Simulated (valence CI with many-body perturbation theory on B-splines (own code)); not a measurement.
**Bk LXXXIV: electric-dipole lines**

Method: valence CI with perturbative core correlation (CI+MBPT): four valence electrons over a frozen Dirac-Fock core [Ne], a basis of 11 s, 11 p, 10 d, 8 f, 5 g, 2 h functions for each j, with the one-electron correlation potential Σ1 (screened to all orders), the two-electron term Σ2, the three-electron term Σ3, Breit, model QED; selected single and double excitations, second order for the rest, scaled by the run's own slope (own B-spline code, finite nucleus).

No measured spectrum was set against this ion. As an estimate, large intervals hold to a few tenths of a per cent, small ones and those within an open d or f shell to about a per cent. Among the levels kept, up to 590 cm⁻¹ of a level comes from second order outside the variational space, and about a tenth of that is noise between levels of different J, which matters for small intervals.

Lines 101 to 150 of 542 in falling wavelength, among levels below 5208.4 eV, chosen from the strongest by gf and those to the six lowest levels. Wavelengths and rates use the calculated energies. Electric multipoles are in the length gauge, E1 and E2 with the static RPA response of the core. Weak lines are less certain than strong ones. Lines between different terms over intervals too small for the method are left out, as are lines whose strength nearly cancels. Where a level lies close to another of its J and parity, the split of strength between their lines is uncertain. The highest levels of a list are the least certain.

Levels are named by their leading jj configuration (3d3/2^4 stands for four electrons in 3d with j = 3/2), which in mixed levels can hold well under half, so a name can repeat and another be missing. Letters in brackets count levels of one name in rising energy.

| λ vac (Å) | Upper | Lower | A (s⁻¹) | log gf | Branch % |
| --- | --- | --- | --- | --- | --- |
| 20.62 | (3p1/2^2 3d5/2^2) J=4 | (3p1/2^2 3p3/2 3d5/2) J=3 | 9.07e+11 | -0.28 | 40.6 |
| 20.60 | (3s 3p1/2 3d5/2^2) J=2 [b] | (3s 3p1/2 3p3/2 3d5/2) J=3 [d] | 2.43e+11 | -1.11 | 7.3 |
| 20.60 | (3s 3p1/2^2 3d5/2) J=2 | (3s^2 3p1/2 3d3/2) J=2 | 3.09e+08 | -4.01 | 0.0 |
| 20.60 | (3s 3p1/2 3d5/2^2) J=2 [b] | (3s 3p1/2 3p3/2 3d5/2) J=1 [c] | 3.24e+11 | -0.99 | 9.7 |
| 20.58 | (3s 3p1/2 3d3/2 3d5/2) J=2 [d] | (3s 3p1/2 3p3/2 3d3/2) J=1 [d] | 5.68e+11 | -0.74 | 1.1 |
| 20.57 | (3p1/2^2 3d3/2 3d5/2) J=4 | (3p1/2^2 3p3/2 3d3/2) J=3 | 5.28e+11 | -0.52 | 37.7 |
| 20.55 | (3s 3p1/2 3d5/2^2) J=1 [a] | (3s 3p1/2 3p3/2 3d5/2) J=1 [c] | 5.43e+11 | -0.99 | 15.4 |
| 20.54 | (3s 3p1/2 3p3/2 3d5/2) J=3 [c] | (3s 3p1/2 3p3/2^2) J=2 [b] | 1.94e+11 | -1.07 | 1.0 |
| 20.52 | (3p1/2^2 3d3/2 3d5/2) J=3 | (3s 3p1/2 3d3/2^2) J=2 [b] | 3.78e+11 | -0.78 | 29.1 |
| 20.49 | (3s 3p1/2 3d5/2^2) J=4 [a] | (3s 3p1/2 3p3/2 3d5/2) J=3 [a] | 1.34e+12 | -0.12 | 50.5 |
| 20.49 | (3s^2 3p3/2 3d5/2) J=2 | (3s^2 3p3/2^2) J=2 | 8.18e+11 | -0.59 | 83.4 |
| 20.49 | (3s^2 3d3/2 3d5/2) J=3 | (3s^2 3p3/2 3d3/2) J=2 | 1.11e+12 | -0.31 | 2.1 |
| 20.42 | (3s 3p1/2 3p3/2 3d5/2) J=0 | (3s 3p1/2 3p3/2^2) J=1 [b] | 1.31e+12 | -1.09 | 28.7 |
| 20.41 | (3s 3p1/2 3d3/2 3d5/2) J=3 [a] | (3s 3p1/2 3p3/2 3d3/2) J=3 [a] | 1.84e+11 | -1.09 | 12.8 |
| 20.41 | (3s 3p1/2 3d3/2 3d5/2) J=3 [b] | (3s 3p1/2 3p3/2 3d3/2) J=2 [b] | 5.29e+11 | -0.64 | 17.2 |
| 20.41 | (3s 3p1/2 3d5/2^2) J=2 [a] | (3s 3p1/2 3p3/2 3d5/2) J=1 [a] | 3.44e+11 | -0.97 | 12.8 |
| 20.40 | (3s 3p1/2 3d5/2^2) J=5 | (3s 3p1/2 3p3/2 3d5/2) J=4 [b] | 8.21e+11 | -0.25 | 39.0 |
| 20.36 | (3s 3p1/2 3d3/2 3d5/2) J=3 [d] | (3s 3p1/2 3p3/2 3d3/2) J=2 [d] | 6.92e+11 | -0.52 | 1.6 |
| 20.32 | (3s^2 3p1/2 3d5/2) J=2 | (3s^2 3p1/2 3p3/2) J=2 | 1.66e+11 | -1.29 | 11.9 |
| 20.32 | (3s 3p3/2^2 3d5/2) J=1 [b] | (3s 3p3/2^3) J=1 | 1.49e+12 | -0.56 | 3.0 |
| 20.31 | (3p1/2^2 3p3/2 3d5/2) J=2 | (3p1/2^2 3p3/2^2) J=2 | 5.40e+11 | -0.78 | 6.4 |
| 20.31 | (3p1/2^2 3p3/2 3d5/2) J=4 | (3s 3p1/2 3p3/2 3d3/2) J=3 [a] | 2.32e+11 | -0.89 | 3.9 |
| 20.27 | (3s 3p1/2^2 3d5/2) J=2 | (3s 3p1/2^2 3p3/2) J=1 | 7.77e+11 | -0.62 | 64.0 |
| 20.26 | (3s^2 3d5/2^2) J=2 | (3s^2 3p3/2 3d5/2) J=3 | 3.55e+11 | -0.96 | 12.5 |
| 20.23 | (3s 3p1/2 3p3/2 3d5/2) J=3 [b] | (3s 3p1/2 3p3/2^2) J=3 | 8.65e+11 | -0.43 | 20.5 |
| 20.22 | (3s 3p1/2 3p3/2 3d5/2) J=2 [a] | (3s 3p1/2 3p3/2^2) J=2 [a] | 8.00e+11 | -0.61 | 18.6 |
| 20.21 | (3s^2 3p1/2 3d5/2) J=3 | (3s^2 3p1/2 3p3/2) J=2 | 1.10e+12 | -0.33 | 100.0 |
| 20.20 | (3s 3p1/2 3d5/2^2) J=4 [b] | (3s 3p1/2 3p3/2 3d5/2) J=4 [c] | 5.02e+11 | -0.56 | 20.0 |
| 20.19 | (3s 3p1/2 3d3/2 3d5/2) J=1 [c] | (3s^2 3d3/2^2) J=0 [a] | 4.52e+11 | -1.08 | 0.8 |
| 20.17 | (3s 3p1/2 3d3/2 3d5/2) J=3 [c] | (3s 3p1/2 3p3/2 3d3/2) J=2 [c] | 1.13e+12 | -0.32 | 3.0 |
| 20.15 | (3p1/2^2 3d3/2 3d5/2) J=2 | (3p1/2^2 3p3/2 3d3/2) J=1 | 5.56e+11 | -0.77 | 40.4 |
| 20.11 | (3s 3p1/2 3d5/2^2) J=1 [b] | (3s 3p1/2 3p3/2 3d5/2) J=2 [d] | 8.97e+11 | -0.79 | 25.4 |
| 20.09 | (3s 3p1/2 3d5/2^2) J=4 [b] | (3s 3p1/2 3p3/2 3d5/2) J=3 [c] | 1.82e+11 | -1.00 | 7.3 |
| 20.07 | (3s 3p1/2 3d3/2 3d5/2) J=2 [b] | (3s 3p1/2 3p3/2 3d3/2) J=2 [b] | 6.11e+11 | -0.73 | 23.6 |
| 20.06 | (3s^2 3d3/2 3d5/2) J=2 | (3s^2 3p3/2 3d3/2) J=2 | 4.99e+11 | -0.82 | 0.9 |
| 20.03 | (3s 3p1/2 3p3/2 3d5/2) J=4 [b] | (3s 3p1/2 3p3/2^2) J=3 | 7.51e+11 | -0.39 | 27.5 |
| 20.02 | (3s 3p1/2 3p3/2 3d5/2) J=2 [d] | (3s 3p1/2 3p3/2^2) J=1 [b] | 1.43e+12 | -0.37 | 4.1 |
| 20.01 | (3s^2 3p3/2 3d5/2) J=1 | (3s^2 3p3/2^2) J=0 | 1.31e+12 | -0.63 | 75.7 |
| 20.00 | (3p1/2^2 3p3/2 3d5/2) J=1 | (3p1/2^2 3p3/2^2) J=0 | 8.88e+11 | -0.80 | 17.1 |
| 19.99 | (3s 3p1/2 3d5/2^2) J=2 [b] | (3s 3p1/2 3p3/2 3d5/2) J=1 [b] | 2.81e+11 | -1.08 | 8.4 |
| 19.98 | (3s 3p1/2 3d5/2^2) J=3 [b] | (3s 3p1/2 3p3/2 3d5/2) J=3 [c] | 3.26e+11 | -0.86 | 8.6 |
| 19.98 | (3s^2 3d3/2 3d5/2) J=2 | (3s^2 3p3/2 3d3/2) J=1 | 8.94e+11 | -0.57 | 1.6 |
| 19.97 | (3s 3p1/2 3d3/2 3d5/2) J=2 [a] | (3s 3p1/2 3p3/2 3d3/2) J=1 [a] | 5.62e+11 | -0.77 | 20.1 |
| 19.94 | (3s 3p3/2^2 3d5/2) J=2 [a] | (3s 3p3/2^3) J=2 | 1.68e+12 | -0.30 | 12.0 |
| 19.93 | (3s 3p1/2 3d5/2^2) J=3 [a] | (3s 3p1/2 3p3/2 3d5/2) J=2 [b] | 2.68e+11 | -0.95 | 10.7 |
| 19.93 | (3s^2 3p1/2 3d5/2) J=2 | (3s^2 3p1/2 3p3/2) J=1 | 1.22e+12 | -0.44 | 88.1 |
| 19.93 | (3s 3p3/2^2 3d5/2) J=3 [b] | (3s 3p3/2^3) J=2 | 3.36e+11 | -0.85 | 1.0 |
| 19.91 | (3s 3p1/2^2 3d5/2) J=3 | (3s 3p1/2^2 3p3/2) J=2 | 1.03e+12 | -0.37 | 90.1 |
| 19.89 | (3s 3p1/2 3p3/2 3d5/2) J=2 [c] | (3s 3p1/2 3p3/2^2) J=1 [a] | 1.24e+12 | -0.43 | 19.5 |
| 19.87 | (3p1/2^2 3d3/2 3d5/2) J=1 | (3p1/2^2 3p3/2 3d3/2) J=1 | 4.54e+11 | -1.09 | 31.2 |

Question: How does gf follow from A for the line at 20.57 Å?

Answer: gf = 1.4992 × (2J+1)_upper × A / σ², with σ = 4861212 cm⁻¹ and 2J+1 = 9: gf = 0.301.

Cost: the run behind this took 1.7 min (wall time) on one thread of Arm Neoverse V2. The host was shared, so the time is rough.
